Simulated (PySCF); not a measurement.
## [Cr(CN)6]4-: multiplets, ligand field and magnetism

[Cr(CN)6]4- holds Cr(II), d4, at total charge -4. The structure is a PBE0-D3(BJ)/def2-SVP, IEF-PCM water geometry optimised for multiplicity 3; coordination octahedral, point group D2h, metal–donor distances 2.05–2.08 Å.

```
13

Cr    0.000    0.000    0.000
C     2.074   -0.047    0.000
N     3.248   -0.081    0.000
C    -2.074    0.047    0.000
N    -3.248    0.081    0.000
C    -0.047    2.074    0.000
N    -0.081    3.248    0.000
C     0.047   -2.074    0.000
N     0.081   -3.248    0.000
C     0.000    0.000    2.051
N     0.000    0.000    3.229
C     0.000    0.000   -2.051
N     0.000    0.000   -3.229
```

Method (PySCF 2.14, density fitting): CASSCF(4,5) with orbitals averaged over all microstates of the shell, strongly contracted NEVPT2 on the averaged canonical orbitals; basis x2c-TZVPall on the metal, x2c-SVPall elsewhere; spin-free X2C; IEF-PCM water; spin-orbit coupling by state interaction with the mean-field operator over all roots.

## Spin-free states

```tsv
2S+1	deg.	symmetry	cubic parent	free-ion term	CASSCF / cm⁻¹	NEVPT2 / cm⁻¹	f(ED)	occupations
3	1	3B3g	3T1g 1.00	3H 0.39	0	0	–	2.0 1.0 1.0 0.0 0.0
3	1	3B2g	3T1g 1.00	3H 0.39	248	385	0	1.0 2.0 1.0 0.0 0.0
3	1	3B1g	3T1g 1.00	3H 0.39	243	424	0	1.0 1.0 2.0 0.0 0.0
1	1	1B3g	1T2g 1.00	1G 0.51	8770	8358	–	1.9 1.0 1.0 0.1 0.0
1	1	1Ag	1T2g 0.96	1G 0.50	8952	8664	–	1.3 0.8 1.9 0.0 0.1
1	1	1B2g	1T2g 1.00	1G 0.52	9048	8730	–	1.0 1.9 1.0 0.1 0.0
1	1	1Ag	1Eg 0.96	1I 0.55	10251	9972	–	1.4 1.8 0.7 0.0 0.0
1	1	1B1g	1Eg 1.00	1I 0.56	10319	10159	–	1.0 1.0 1.9 0.0 0.0
5	1	5Ag	5Eg 1.00	5D 1.00	2847	12194	–	1.0 1.0 1.0 1.0 0.0
5	1	5B1g	5Eg 1.00	5D 1.00	3705	13091	–	1.0 1.0 1.0 0.0 1.0
1	1	1Ag	1A1g 1.00	1G 0.43	18296	18394	–	1.2 1.3 1.2 0.2 0.1
3	1	3B2g	3T1g 0.89	3H 0.44	19504	26917	0	1.6 0.9 0.5 0.9 0.1
3	1	3B3g	3T1g 0.87	3H 0.44	19557	27057	0	0.9 1.6 0.4 0.9 0.1
3	1	3Ag	3Eg 0.99	3H 0.84	19239	27446	0	1.0 1.0 1.0 0.9 0.1
3	1	3B1g	3T1g 0.95	3H 0.48	20050	27663	0	0.9 1.1 1.0 0.2 0.8
3	1	3Ag	3T2g 0.99	3F 0.55	20420	27760	0	1.0 1.0 1.0 0.8 0.2
3	1	3B1g	3Eg 0.94	3H 0.84	19688	27877	0	1.1 0.9 1.0 0.3 0.8
3	1	3B2g	3T2g 0.89	3F 0.50	20838	28256	0	1.1 0.4 1.5 0.1 0.9
3	1	3B3g	3T2g 0.87	3F 0.48	21021	28470	0	0.4 1.1 1.6 0.1 0.9
3	1	3Ag	3A1g 0.99	3G 0.99	22482	29242	0	1.0 1.0 1.0 0.5 0.5
3	1	3B1g	3A2g 0.98	3F 0.98	23318	30650	0	1.0 1.0 1.0 0.6 0.5
3	1	3Ag	3Eg 0.99	3D 0.56	26041	32172	0	1.0 1.0 1.0 0.6 0.4
3	1	3B1g	3Eg 0.99	3D 0.54	26382	32537	0	1.0 1.0 1.0 0.2 0.8
1	1	1Ag	1T2g 1.00	1I 0.61	27372	34495	–	1.0 1.0 1.0 0.9 0.1
1	1	1B2g	1T2g 0.98	1I 0.61	27659	34764	–	1.4 0.8 0.7 0.5 0.5
1	1	1B3g	1T2g 0.94	1I 0.59	27747	34856	–	0.9 1.5 0.6 0.6 0.5
1	1	1B1g	1A2g 0.99	1I 0.90	27834	35454	–	1.1 0.9 1.0 0.6 0.4
1	1	1B2g	1T1g 0.97	1G 0.44	29736	36447	–	1.3 0.4 1.3 0.5 0.6
1	1	1B1g	1T1g 0.99	1G 0.44	29896	36655	–	0.9 1.1 1.0 0.4 0.6
1	1	1B3g	1T1g 0.94	1G 0.43	29954	36753	–	0.3 1.2 1.4 0.4 0.7
1	1	1Ag	1Eg 1.00	1D 0.46	32372	38173	–	1.0 1.0 0.9 0.5 0.5
1	1	1B1g	1Eg 0.99	1D 0.45	32362	38217	–	1.0 1.0 1.0 0.4 0.6
5	1	5Ag	5T2g 1.00	5D 1.00	25006	40380	–	1.0 1.0 0.0 1.0 1.0
5	1	5B3g	5T2g 1.00	5D 1.00	25094	40472	–	1.0 0.0 1.0 1.0 1.0
5	1	5B2g	5T2g 1.00	5D 1.00	25091	40552	–	0.0 1.0 1.0 1.0 1.0
3	1	3B2g	3T2g 1.00	3D 0.40	35826	40903	0	0.5 1.3 1.0 0.7 0.5
3	1	3B3g	3T2g 0.93	3D 0.37	35522	40904	0	1.5 0.7 0.7 0.5 0.7
3	1	3Ag	3T2g 1.00	3D 0.39	35806	41028	0	1.0 1.0 0.9 0.4 0.8
3	1	3B1g	3T1g 1.00	3G 0.36	33867	41083	0	0.9 1.0 0.7 0.8 0.5
3	1	3B3g	3T1g 0.93	3G 0.33	33962	41151	0	1.1 0.3 1.3 0.7 0.6
3	1	3B2g	3T1g 1.00	3G 0.34	34320	41703	0	0.5 1.2 1.0 0.6 0.8
1	1	1Ag	1A1g 1.00	1G 0.78	42803	44474	–	1.1 1.0 1.0 0.4 0.5
1	1	1B1g	1T1g 1.00	1G 0.50	45019	48862	–	1.0 1.0 0.9 0.6 0.5
1	1	1B3g	1T1g 0.87	1G 0.46	44963	48962	–	1.1 0.3 1.5 0.8 0.3
1	1	1B2g	1T1g 1.00	1G 0.49	45073	49072	–	0.6 1.3 1.0 0.5 0.6
```

Only the lowest 45 spin-free levels are listed. Energies are counted from the ground state at NEVPT2 level. Weights follow the labels. f(ED) is the electric-dipole oscillator strength from the ground state at the fixed geometry, without vibronic coupling; occupations, where given, run over the ligand-field orbitals from the lowest.

## Magnetism

The ground multiplet can be fitted only roughly by a spin Hamiltonian with S = 1, g = 1.862, 2.327, 2.385, D = 31.93 cm⁻¹, E/|D| = 0.04 (spin-orbit part alone); the lowest levels hold 93 % of the spin-free ground state. μeff is 3.37 μB at 300 K and 2.21 μB at 10 K; the spin-only value is 2.83 μB.

| T / K | χT / cm³ K mol⁻¹ | μeff / μB | χT along axes a, b, c |
| --- | --- | --- | --- |
| 2 | 0.124 | 0.99 | 0.00 0.17 0.20 |
| 5 | 0.309 | 1.57 | 0.01 0.43 0.49 |
| 10 | 0.609 | 2.21 | 0.04 0.84 0.94 |
| 20 | 1.003 | 2.83 | 0.25 1.31 1.45 |
| 30 | 1.159 | 3.04 | 0.43 1.45 1.59 |
| 50 | 1.259 | 3.17 | 0.63 1.51 1.63 |
| 75 | 1.305 | 3.23 | 0.75 1.53 1.63 |
| 100 | 1.334 | 3.27 | 0.83 1.54 1.64 |
| 150 | 1.378 | 3.32 | 0.95 1.55 1.64 |
| 200 | 1.405 | 3.35 | 1.04 1.55 1.63 |
| 250 | 1.418 | 3.37 | 1.12 1.53 1.60 |
| 300 | 1.421 | 3.37 | 1.17 1.52 1.58 |

Axes in the frame of the coordinates: a = (-0.71, 0.71, 0.00); b = (0.71, 0.71, 0.00); c = (0.00, 0.00, 1.00).

Powder magnetisation at 2 K: 0.06 μB at 0.5 T, 0.11 μB at 1 T, 0.22 μB at 2 T, 0.33 μB at 3 T, 0.53 μB at 5 T, 0.72 μB at 7 T.

## Ligand-field fit

```
          cm⁻¹  CASSCF
          10Dq   23367
             B     826
   B, free ion    1040
             C    3196
   C, free ion    3845
rms of the fit     615
```

| orbital | CASSCF / cm⁻¹ | metal share | main function |
| --- | --- | --- | --- |
| 1 | 0 | 0.93 | yz 0.50 |
| 2 | 56 | 0.94 | yz 0.50 |
| 3 | 154 | 0.94 | xy 1.00 |
| 4 | 23039 | 0.89 | x2-y2 1.00 |
| 5 | 23834 | 0.89 | z2 1.00 |

ζ = 213 cm⁻¹, against 239 for the free ion.

NEVPT2 lifts 3B3g (from 3T1g) from 19557 to 27057 cm⁻¹; on the d shell alone it tends to overshoot states that fill the eg-type orbitals. An active orbital has only 0.73 squared overlap with the free ion's shell, so the metal shell alone is a small active space here. Gaps between spin states lean to high spin in this active space.

The job took 33 s on one thread of Arm Neoverse V2 (shared host), with 216 basis functions and a peak of 0.84 GiB, launched as `OMP_NUM_THREADS=1 python lf_run.py task.json out`.
